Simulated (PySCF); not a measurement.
# Correlation energy of At (astatine, neutral)

[Xe] 4f14 5d10 6s2 6p5, 2P determinant. Computed with PySCF 2.14 in x2c-TZVPPall, with scalar relativity by spin-free X2C-1e. Frozen: [Xe] 4f14 5d10; 7 electrons correlated.

```csv
level,correlation energy (mhartree)
CCSD,-114.96
(T),-3.19
CCSD(T),-118.15
```

Diagnostics: T1 = 0.0058, D1 = 0.0161, largest double amplitude 0.041.

Spin-orbit coupling, absent here, splits the open shell strongly.

Cost of the coupled-cluster step: of the order of 4 core-seconds, for 7 correlated electrons.
